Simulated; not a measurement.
Gas-phase electronic energies from the program, PBE0-D4/def2-TZVP geometries. CBS: MP2 limit from def2 TZ/QZ plus the TZ coupled-cluster correction, frozen cores. This one scheme is used for every species. Functionals use def2-TZVPP. B3LYP here is the variant with VWN-RPA as its local correlation; programs differ in this. One conformer a species, not always the lowest.

`CO[SiH2]OC` + `F[SiH](F)S` → `CO[SiH2]S[SiH](F)F` + CH₃OH  (ligand exchange at the Si–O bond)

Q: Is it downhill or uphill in electronic energy at CCSD(T)/CBS, and by how much? (Best estimate.)

A: The calculation gave: Uphill: ΔE = +0.40 eV.

Q: What do these levels give: ωB97X-V, ωB97M-V, B2PLYP, PBE0, B3LYP, HF/def2-TZVPP? (Best estimate.)

A: The calculation gave: ωB97X-V 0.41, ωB97M-V 0.40, B2PLYP 0.49, PBE0 0.36, B3LYP 0.52, HF/def2-TZVPP 0.61 eV.

Largest T1 diagnostic among the species: 0.012.

In def2-TZVPP, CCSD(T) changes the Hartree–Fock value by −0.16 eV (the triples alone add −0.03 eV) and MP2 changes it by −0.20 eV. The D4 term adds −0.10 eV with B3LYP and −0.06 eV with PBE0; it sums over pairs of atoms, weighted by their polarisabilities, and B3LYP, whose exchange is more repulsive, gets the larger term.

Wall-clock times of runs on species here: PBE0-D4/def2-TZVP vibrational analysis (3 runs), 29 s to 3.4 min each. They ran on 2 to 4 threads of Intel Xeon Platinum 8259CL (where recorded). Some shared hosts; development build.
